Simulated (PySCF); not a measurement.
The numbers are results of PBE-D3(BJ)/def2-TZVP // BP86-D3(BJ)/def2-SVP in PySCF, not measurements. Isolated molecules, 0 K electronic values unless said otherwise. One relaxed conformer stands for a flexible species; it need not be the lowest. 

Reference species: [Zn(OCH3)(F)] (neutral, multiplicity 1).

```json
{
  "charge on the central atom (meta-Löwdin)": "1.29 e",
  "LUMO": "-2.44 eV",
  "coordination_number": "2"
}
```

Changed species: [Zn(OCH3)(Cl)] (Y = Cl; the reference has Y = F).

Predict the effect on the charge on the central atom (meta-Löwdin), LUMO and coordination number.

the charge on the central atom (meta-Löwdin) drops by 0.08 e, to 1.21 e; the LUMO rises by 0.09 eV, to -2.35 eV; the coordination number hardly moves.
